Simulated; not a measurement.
Results of a calculation; reference values are marked as such.
Polarisability of neutral actinium, [Rn] 6d1 7s2, at imaginary frequency. Code: a radial shooting solver on a logarithmic mesh with Libxc functionals. Model: scalar-relativistic Kohn-Sham, LB94 model potential, spin-polarised, spherical densities, finite nucleus; open shells are filled with parallel spins first (spin-orbit coupling, left out, can overturn this in heavy ions); Fermi nuclear charge, rms radius 5.6697 fm. Response by self-consistent Sternheimer equations with the Hartree and adiabatic LDA kernel, the relativistic mass of each level held fixed and spin-orbit coupling left out.

w (hartree),alpha1(iw) (bohr^3)
0.00266,145.1
0.0143,143.4
0.0360,135.3
0.0697,115.9
0.118,87.57
0.186,59.23
0.280,37.78
0.413,23.80
0.605,15.00
0.892,9.267
1.35,5.410
2.12,2.895
3.59,1.363
6.94,0.4987
17.5,0.1125

Static values: alpha1 = 145.1 bohr^3 (21.51 angstrom^3; uncoupled 305.6). C6 = 2488, triple-dipole C9 = 252500 atomic units. One-pole (London) frequency 4 C6 / (3 alpha1^2) = 0.158 hartree, against 0.204 for minus the highest occupied eigenvalue. Recommended static value: 203 bohr^3 (Schwerdtfeger and Nagle, 2023 table).

Run time: the calculation behind this took 4.7 s of wall time on one thread (processor not recorded).
